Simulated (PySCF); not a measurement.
## Spin-rotation constants: [closo-2,8-CNB9]+, charge +1

Geometry:
```csv
atom,x (Å),y (Å),z (Å)
B1,1.634,0.087,0.080
B2,-0.916,0.874,-1.119
B3,0.526,1.440,-0.334
B4,-0.944,1.228,0.615
B5,0.683,-1.218,0.898
B6,1.062,-1.365,-0.710
B7,-0.641,-1.168,-0.729
B8,-0.924,-0.526,1.226
B9,0.752,0.115,-1.468
N10,0.418,0.444,1.153
C11,-1.693,-0.093,-0.085
H12,2.715,0.351,0.427
H13,-1.497,1.375,-1.992
H14,1.034,2.484,-0.255
H15,-1.456,2.023,1.290
H16,1.065,-1.796,1.836
H17,1.630,-2.257,-1.195
H18,-1.180,-2.083,-1.209
H19,-1.406,-0.809,2.246
H20,1.124,0.306,-2.556
H21,0.776,0.812,2.046
H22,-2.762,-0.223,-0.163
```

Total charge +1.

Computed with GIAO PBE/def2-SVP magnetisability, rotational g tensor and spin-rotation constants, non-relativistic, gas phase in PySCF. Geometry: GFN2-xTB.

For an ion the centre-of-mass motion in the field is neglected.

**Question.** Give the nuclear spin-rotation constants along the inertial axes (H = +C I·J) beside the isotropic shieldings.

**Answer.** Rotational constants 2.0489, 1.7673, 1.7016 GHz. A star marks the isotopologue with that one atom substituted, in its own axes.
| atom | isotope | Caa (kHz) | Cbb (kHz) | Ccc (kHz) | mean (kHz) | σ (ppm) |
| --- | --- | --- | --- | --- | --- | --- |
| B1 | 11B | 0.419 | 0.379 | 0.169 | 0.322 | 110.0 |
| B2 | 11B | 0.337 | 0.363 | 0.248 | 0.316 | 110.7 |
| B3 | 11B | 0.431 | 0.253 | 0.094 | 0.259 | 128.8 |
| B4 | 11B | 0.297 | 0.309 | 0.177 | 0.261 | 125.6 |
| B5 | 11B | 0.489 | 0.124 | 0.217 | 0.277 | 124.1 |
| B6 | 11B | 0.540 | 0.432 | 0.326 | 0.433 | 80.1 |
| B7 | 11B | 0.418 | 0.120 | 0.188 | 0.242 | 133.1 |
| B8 | 11B | 0.431 | 0.202 | 0.216 | 0.283 | 121.0 |
| B9 | 11B | 0.390 | 0.276 | 0.192 | 0.286 | 120.8 |
| N10 | 14N | 0.138 | 0.088 | 0.099 | 0.108 | 186.4 |
| H12 | 1H | -0.109 | -0.194 | -0.101 | -0.135 | 29.0 |
| H13 | 1H | -0.161 | -0.057 | -0.157 | -0.125 | 27.9 |
| H14 | 1H | -0.225 | -0.120 | -0.052 | -0.132 | 27.9 |
| H15 | 1H | -0.052 | -0.196 | -0.133 | -0.127 | 28.2 |
| H16 | 1H | -0.169 | -0.052 | -0.179 | -0.133 | 28.5 |
| H17 | 1H | 0.051 | -0.186 | -0.097 | -0.077 | 24.7 |
| H18 | 1H | -0.244 | -0.196 | -0.025 | -0.155 | 29.9 |
| H19 | 1H | -0.179 | -0.022 | -0.175 | -0.126 | 27.5 |
| H20 | 1H | -0.179 | -0.022 | -0.170 | -0.124 | 28.0 |
| H21 | 1H | -0.251 | -0.170 | -0.060 | -0.161 | 26.9 |
| H22 | 1H | -0.053 | -0.195 | -0.095 | -0.114 | 25.9 |
| C11 | 13C* | 0.371 | 0.420 | 0.350 | 0.381 | 119.9 |

For the geometry as given, no vibrational averaging.

Time and hardware: the PySCF run behind this (22 atoms in its input) needed 2 min of wall time on one thread of AMD EPYC 7R43, with a peak memory of 0.77 GiB. The host was shared, so the time is rough.
